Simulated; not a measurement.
```yaml
crystal:
  periodic: [false, false, false]
  atoms:
    - {symbol: Pb, position_ang: [-1.529222, -1.694459, -0.119200]}
    - {symbol: Pb, position_ang: [-1.478951, 1.305183, 1.154571]}
    - {symbol: Pb, position_ang: [0.794809, 0.108194, -2.304494]}
    - {symbol: Pb, position_ang: [2.027548, 0.257020, 1.333069]}
    - {symbol: S, position_ang: [1.174768, -1.781144, -0.334507]}
    - {symbol: S, position_ang: [0.691716, 2.022672, -0.307913]}
    - {symbol: S, position_ang: [-1.734272, -0.575862, -2.483641]}
    - {symbol: S, position_ang: [0.053614, 0.358385, 3.062115]}
basis:
  gaussian: {orbitals: def2-TZVPD}
magnetization: {spin_polarized: true, initial_magnetization: 2}
hamiltonian: {xc: pbe0, dispersion: d4}
scf: {omitted_lower_state_checks: [starts]}
output: {orbitals: {seedname: orbitals}}
```

```sh
$ dft run in.yaml --threads 4 --pin off --events-out ev --progress --plain --max-ram 6963MiB
```

(1) Does this run fit into the memory that it is given?

## Answers

(1) No. It has 408 basis functions, and the program plans for 8 GiB where 7 GiB are given.

The PBE0-D4/def2-TZVPD single point behind this (8 atoms in its input) lasted 13 s of wall time on 4 threads of Arm Neoverse V1. The host was shared, and the program was a development build.
